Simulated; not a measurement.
Species: Fr2+. Configuration: [Hg] 6p5. All-electron calculation, scalar-relativistic Kohn-Sham, exchange-only LDA, spin-polarised, spherical densities, point nucleus; open shells are filled with parallel spins first (spin-orbit coupling, left out, can overturn this in heavy ions). Program: a radial shooting solver on a logarithmic mesh with Libxc functionals.

Radial electron density D(r) = 4 pi r^2 rho(r):

| r (bohr) | D(r) (e/bohr) | spin D(r) |
|---|---|---|
| 0.001214 | 21.63 | -0.0000364 |
| 0.001632 | 31.73 | -0.0000477 |
| 0.002211 | 45.77 | -0.0000536 |
| 0.002973 | 63.16 | -0.0000356 |
| 0.003998 | 83.22 | 0.0000511 |
| 0.005418 | 103.7 | 0.000321 |
| 0.007284 | 118.6 | 0.000986 |
| 0.009793 | 123.5 | 0.00246 |
| 0.01317 | 117.5 | 0.00532 |
| 0.01784 | 109.3 | 0.0101 |
| 0.02399 | 116.3 | 0.0156 |
| 0.03225 | 144.0 | 0.0177 |
| 0.04337 | 167.3 | 0.0110 |
| 0.05877 | 154.4 | -0.00112 |
| 0.07902 | 132.5 | 0.00380 |
| 0.1062 | 149.3 | 0.0282 |
| 0.1428 | 154.0 | 0.0208 |
| 0.1936 | 105.7 | -0.0000528 |
| 0.2603 | 99.71 | 0.0508 |
| 0.3499 | 107.9 | 0.0334 |
| 0.4742 | 62.51 | 0.0157 |
| 0.6376 | 35.48 | 0.146 |
| 0.8572 | 28.12 | 0.0403 |
| 1.152 | 15.48 | 0.0522 |
| 1.562 | 7.827 | 0.513 |
| 2.1 | 4.487 | 0.626 |
| 2.823 | 1.674 | 0.289 |
| 3.796 | 0.2949 | 0.0515 |
| 5.144 | 0.01778 | 0.00272 |
| 6.917 | 0.0003157 | 0.0000356 |

D(r) has 4 maxima, at r = 0.00956, 0.0459, 0.128, 0.320 bohr, and minima at 0.0189, 0.0809, 0.229 bohr, inside which lie 1.86, 10.89, 30.17 electrons.

The calculation behind this took 0.34 s (wall time) on one thread (processor not recorded).
